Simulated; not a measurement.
The numbers below are computed, except where a source is named.
Minus the highest occupied eigenvalue as an estimate of the ionisation energy, I20+ to I39+. The LB94 potential has the -1/r tail that LDA and GGA lack but no energy functional. Code: a radial shooting solver on a logarithmic mesh with Libxc functionals. Model: scalar-relativistic Kohn-Sham, LB94 model potential, spin-polarised, spherical densities, finite nucleus; open shells are filled with parallel spins first (spin-orbit coupling, left out, can overturn this in heavy ions); Fermi nuclear charge, rms radius 4.75 fm.

species      configuration     HOMO  -e(HOMO) (eV)  <r> (bohr)  IE, NIST (eV)       kind
I20+     [Ar] 3d10 4s2 4p3    4p up         610.70       0.689            601     theory
I21+     [Ar] 3d10 4s2 4p2    4p up         644.26       0.681            649     theory
I22+     [Ar] 3d10 4s2 4p1    4p up         678.39       0.672            683     theory
I23+         [Ar] 3d10 4s2       4s         774.81       0.646            762     theory
I24+         [Ar] 3d10 4s1    4s up         811.75       0.640          800.8  semi-emp.
I25+             [Ar] 3d10       3d         1393.0       0.280           1397     theory
I26+              [Ar] 3d9  3d down         1470.6       0.276           1472     theory
I27+              [Ar] 3d8  3d down         1549.7       0.273           1553     theory
I28+              [Ar] 3d7  3d down         1630.1       0.269           1639     theory
I29+              [Ar] 3d6  3d down         1711.7       0.266           1720     theory
I30+              [Ar] 3d5    3d up         1812.2       0.262           1812     theory
I31+              [Ar] 3d4    3d up         1898.1       0.259           1911     theory
I32+              [Ar] 3d3    3d up         1985.2       0.256           1999     theory
I33+              [Ar] 3d2    3d up         2073.6       0.253           2093     theory
I34+              [Ar] 3d1    3d up         2163.2       0.250           2181     theory
I35+                  [Ar]       3p         2449.2       0.280           2431     theory
I36+          [Ne] 3s2 3p5  3p down         2530.5       0.278           2510     theory
I37+          [Ne] 3s2 3p4  3p down         2612.4       0.276           2598     theory
I38+          [Ne] 3s2 3p3    3p up         2707.8       0.274           2680     theory
I39+          [Ne] 3s2 3p2    3p up         2791.8       0.272           2836     theory

Reference values: NIST Atomic Spectra Database (exp. = measured, semi-emp. = semi-empirical, theory = theoretical value adopted there). Open shells are spherical and high-spin; term and fine-structure splittings are not resolved. Spin-orbit splitting is averaged out at the scalar-relativistic level.

Cost: 20 timed runs behind this took 0.1 to 0.18 s of wall time each (median 0.12 s), on one thread (processor not recorded).
